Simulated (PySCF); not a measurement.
**How methods differ on the ionisation energy of Np⁷⁶⁺**

Np⁷⁶⁺ [Ne] 3s2 3p5 (2P) → Np⁷⁷⁺ [Ne] 3s2 3p4 (3P), as a difference of total energies. Calculation: PySCF 2.14, in an even-tempered Gaussian basis (16 s from 26 bohr⁻², ratio 2.5; 13 p from 34 bohr⁻², ratio 2.5; 4 d from 130 bohr⁻², ratio 2.7; 4 f from 200 bohr⁻², ratio 2.7); scalar relativity by spin-free X2C-1e. Correlated levels: outer shells: 1s2 frozen; virtual orbitals above 40 to 60 times the deepest correlated orbital energy dropped. The calculations carry no spin-orbit coupling.

| method | ionisation energy (eV) |
| --- | --- |
| UHF | 10449.6 |
| MP2 (outer shells) | 10451.1 |
| SCS-MP2 (outer shells) | 10451.0 |
| CCSD (outer shells) | 10451.1 |
| CCSD(T) (outer shells) | 10451.1 |

Spin-orbit coupling is strong in these open shells (close to jj coupling). The scalar numbers leave it out and a first-order estimate fails, so it can dominate the gap to the real levels.

Breit and QED terms and the two-electron picture change are absent.

For comparison: 10130 ± 110 eV (theoretical estimate listed by NIST; NIST Atomic Spectra Database, ionization energies).
